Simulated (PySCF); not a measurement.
Compound: InMe2(amdMe), C₆H₁₅InN₂.
Structure used (PBE0-D3(BJ)/def2-SVP), in Å, numbered top down from 1:
```xyz
24
C6H15InN2 angstrom
In     1.295    0.007    0.846
C      1.028   -0.007    2.994
H     -0.043    0.053    3.234
H      1.544    0.846    3.459
H      1.436   -0.931    3.431
C      3.101    0.038   -0.347
H      2.840   -0.005   -1.414
H      3.749   -0.818   -0.106
H      3.673    0.959   -0.160
N     -0.367    1.108   -0.182
C     -0.850    2.417   -0.500
C     -0.962   -0.009   -0.578
C     -2.211   -0.014   -1.410
N     -0.343   -1.119   -0.200
C     -0.796   -2.433   -0.543
H     -0.926    2.604   -1.589
H     -0.156    3.170   -0.098
H     -1.843    2.637   -0.061
H     -1.946    0.019   -2.480
H     -2.838    0.862   -1.195
H     -2.803   -0.923   -1.241
H     -0.099   -3.178   -0.134
H     -0.844   -2.607   -1.636
H     -1.795   -2.674   -0.130
```

The closed-shell ground state was solved at several levels (PySCF, density fitting, gas phase). Atoms past krypton carry effective core potentials; spin–orbit coupling is left out.

| level | basis functions | HOMO (eV) | LUMO (eV) | gap (eV) | dipole (D) |
| --- | --- | --- | --- | --- | --- |
| PBE0/pcSseg-1 (def2-TZVP on In) | 261 | -5.71 | 0.41 | 6.12 | 2.15 |
| PBE0/def2-SVPD | 312 | -5.80 | -0.03 | 5.77 | 2.04 |

**Question.** What might KT2/pcSseg-1 (def2-TZVP on In) (261 basis functions) give for the same quantities?

**Answer.** HOMO -4.61 eV, LUMO -0.42 eV, gap 4.19 eV, dipole 1.98 D.

**Question.** Over all these levels, which gives the widest orbital gap and which the narrowest?

**Answer.** PBE0/pcSseg-1 (def2-TZVP on In) (global hybrid, 25 % exact exchange) has the widest, 6.12 eV, and KT2/pcSseg-1 (def2-TZVP on In) (GGA) the narrowest, 4.19 eV. The two share the basis. From the narrowest to the widest the HOMO moves by -1.10 eV and the LUMO by +0.83 eV.

**Question.** How far do the dipole and the HOMO energy spread over the levels?

**Answer.** The dipole runs from 1.98 to 2.15 D (mean 2.06 D) and the HOMO from -5.80 to -4.61 eV.

One conformer stands for the species.

Wall-clock times with 24 atoms in the input: PBE0/pcSseg-1 In:def2-TZVP NMR shielding, 96 s; KT2/pcSseg-1 In:def2-TZVP NMR shielding, 1.8 min; TDDFT PBE0/def2-SVPD, 2.9 min. They ran on one thread of Arm Neoverse V1. This isn't a like-for-like benchmark. The hosts were shared with other jobs.
